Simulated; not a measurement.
Results of a calculation; reference values are marked as such.
Te V, 48 electrons, occupied as [Kr] 4d10 5s2.

Level of theory: scalar-relativistic Kohn-Sham, BLYP, spin-polarised, spherical densities, point nucleus (a radial shooting solver on a logarithmic mesh with Libxc functionals).

Energy parts (eV):
| part | energy |
|---|---|
| total | -184814.284 |
| kinetic | 193657.129 |
| electron-nucleus | -444974.274 |
| Hartree | 71263.031 |
| exchange-correlation | -4760.170 |

Orbitals (lengths in bohr, moments of r in powers of bohr; <r^-3> diverges for s and p1/2; r(max) is where P^2 peaks; r(90%) holds 90 % of the orbital's charge):
| orbital | occ. | eigenvalue (eV) | <r^-3> | r(90%) | r(max) |
|---|---|---|---|---|---|
| 1s | 2 | -31678.30 | - | 0.0500 | 0.01794 |
| 2s | 2 | -4894.874 | - | 0.185 | 0.1013 |
| 2p | 6 | -4398.906 | 5398 | 0.170 | 0.08121 |
| 3s | 2 | -1008.676 | - | 0.473 | 0.2926 |
| 3p | 6 | -847.4856 | 1021 | 0.481 | 0.2862 |
| 3d | 10 | -603.6810 | 140.7 | 0.467 | 0.2378 |
| 4s | 2 | -207.3717 | - | 1.10 | 0.7005 |
| 4p | 6 | -157.3403 | 195.4 | 1.20 | 0.7372 |
| 4d | 10 | -84.3404 | 19.91 | 1.47 | 0.8088 |
| 5s | 2 | -53.3469 | - | 2.68 | 1.700 |

The highest occupied level is 5s at -53.347 eV. For comparison, the ionisation energy in NIST's Atomic Spectra Database is 59 eV (measured). In exact Kohn-Sham theory the highest level is minus the ionisation energy, but local and semilocal functionals leave it too shallow, through self-interaction and a potential that decays too fast; potentials with the right tail come closer.

Timing: the run behind this needed 0.23 s of wall time on one thread (processor not recorded).
